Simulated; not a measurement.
Reactions of C$_{4}$H$_{7}$F, SMILES `C=CCCF`.

Computed with an electronic-structure code on PBE0-D4/def2-TZVP structures; ΔE is electronic, products minus reactants. CCSD(T)/CBS is the MP2 limit (def2-TZVPP, def2-QZVPP) plus CCSD(T) − MP2 in def2-TZVPP, frozen cores. This one scheme is used for every species. Functionals use def2-TZVPP. One conformer a species, not always the lowest.

| reaction | HF/CBS(def2) (kJ/mol) | MP2/CBS(def2) (kJ/mol) | ωB97M-V (kJ/mol) | CCSD(T)/CBS(def2) (kJ/mol) |
| --- | --- | --- | --- | --- |
| `C=CCCF` + `CCCC` → `C=CCCCCCC` + H–F | -4 | -54 | -29 | -42 |
| `C=CCCF` + `BNB` → `BN(B)CC=C` + `CF` | 53 | 40 | 44 | 41 |
| `C=CCCF` + `C=CC1CC1` → `C=CC1(C=C)CC1` + `CCF` | 8 | -11 | -4 | -6 |
| `C=CCCF` + `C=C` → `C=CCCC=C` + H–F | -23 | -68 | -43 | -55 |
| `C=CCCF` + `N[SiH3]` → `FCN[SiH3]` + `C=CC` | 4 | 7 | 3 | 6 |
| `C=CCCF` + `NC[SiH3]` → `FCNC[SiH3]` + `C=CC` | -10 | -9 | -12 | -9 |
| `C=CCCF` + `CC(O)F` → `CC(F)OCCF` + `C=C` | 42 | 57 | 48 | 50 |

Largest T1 diagnostic: 0.012, for `BN(B)CC=C`.

Wall-clock times of runs on species here: PBE0-D4/def2-TZVP vibrational analysis (16 runs), 1.2 s to 6.8 min each. They ran on 2 to 4 threads of various AMD EPYC, Arm Neoverse and Intel Xeon processors (where recorded), plus one NVIDIA H100 GPU for one of the runs. Some shared hosts and GPUs; development build.
